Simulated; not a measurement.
Breaking the B1–H2 bond in BClH2 (SMILES BCl) (multiplicity 1 held, fragments rigid). Energies count from the point at 1.185 Å.
Geometry at that point (charge 0, multiplicity 1):
```xyz
4

B     -0.0167    -0.3990    -1.1183
H     -1.0656    -0.4900    -1.6631
H      1.0164    -0.6832    -1.6253
Cl     0.0078     0.1864     0.5224
```

Signs of static correlation in cc-pV(T+d)Z, with CASSCF(2,2), from runs.

```csv
R (Å),T1 of restricted CCSD,⟨S²⟩ of UHF,largest double amplitude of restricted CCSD,weight of the CASSCF reference in MRCISD,CASSCF natural occupations
0.948,0.012,0.000,0.033,0.904,1.99 0.01
1.067,0.012,0.000,0.034,0.903,1.99 0.01
1.185,0.012,0.000,0.034,0.903,1.98 0.02
1.304,0.012,0.000,0.033,0.903,1.98 0.02
1.422,0.012,0.000,0.033,0.903,1.97 0.03
1.600,0.013,0.000,…,0.903,1.95 0.05
1.778,0.015,0.000,0.096,0.903,1.92 0.08
2.074,0.019,…,0.183,0.902,1.85 0.15
2.371,0.027,0.756,0.280,0.903,1.74 0.26
2.726,0.042,0.909,0.411,0.903,1.56 0.44
3.200,0.064,0.978,0.594,0.904,1.34 0.66
3.793,0.085,0.999,0.782,0.904,1.16 0.84
```

Question: Fill in the missing entries.

Answer: 
- 1.600, largest double amplitude of restricted CCSD: 0.052
- 2.074, ⟨S²⟩ of UHF: 0.449

Doubts at one or more of the structures used: a restricted determinant that unrestricted orbitals would lower (R-CCSD(T)/cc-pV(T+d)Z); other coupled-cluster roots lie near (R-CCSD(T)/cc-pV(T+d)Z); T1 above 0.05 (R-CCSD(T)/cc-pV(T+d)Z, U-CCSD(T)/cc-pV(T+d)Z); a spin-contaminated determinant (U-CCSD(T)/cc-pV(T+d)Z).
